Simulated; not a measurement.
The first iterations of a band of CH$_{6}$N$_{2}$OSn (11 atoms, charge 0, multiplicity 1).

The calculation used RKS LDA/def2-SVP.

```json
{"movable images": "5", "climbing image": "yes", "spring": "5.0 eV/Å²", "optimiser": "quadratic models (default)", "start path": "through a guess of the saddle point", "force threshold": "0.05 eV/Å", "iteration limit": "60", "end points": "relaxed"}
```

Initial state:

```xyz
11
Properties=species:S:1:pos:R:3
N -0.301 0.577 1.404
C 0.912 0.224 0.997
N 1.142 -0.749 0.140
Sn 0.576 0.235 -1.922
O -1.306 0.282 -0.922
H -0.385 1.397 2.014
H -1.019 0.411 0.584
H 1.784 0.822 1.349
H 0.271 -1.306 0.046
H 0.212 -1.443 -2.481
H -1.821 -0.506 -1.186
```

Final state:

```xyz
11
Properties=species:S:1:pos:R:3
N -0.223 0.289 1.263
C 0.801 0.295 0.289
N 0.889 -1.020 -0.359
Sn 0.093 0.650 -1.833
O -1.720 0.507 -0.892
H -0.102 1.048 1.942
H -1.143 0.404 0.765
H 1.777 0.658 0.666
H 0.287 -1.697 0.144
H 1.841 -1.392 -0.483
H -2.434 0.199 -1.481
```

| iteration | highest image above the first end (eV) | largest band force component (eV/Å) |
| --- | --- | --- |
| 1 | 5.946 | 13.512 |
| 2 | 2.760 | 4.308 |
| 3 | 1.945 | 2.170 |
| 4 | 1.547 | 0.814 |
| 5 | 1.346 | 0.640 |

Does the band converge within its limit, and where does its top end?

The run converged. It ended after 15 iterations with the highest image 1.258 eV above the first end. A vibrational analysis at the climbing image gives one clearly imaginary mode, 1162i cm⁻¹: a first-order saddle point. The orbitals stay closed-shell, which can raise the energy where a bond breaks towards radicals; this wasn't checked here.

Run time: 60 s on 2 threads of Intel(R) Xeon(R) 6975P-C (Granite Rapids), with other jobs on the host, peak memory 0.19 GiB.
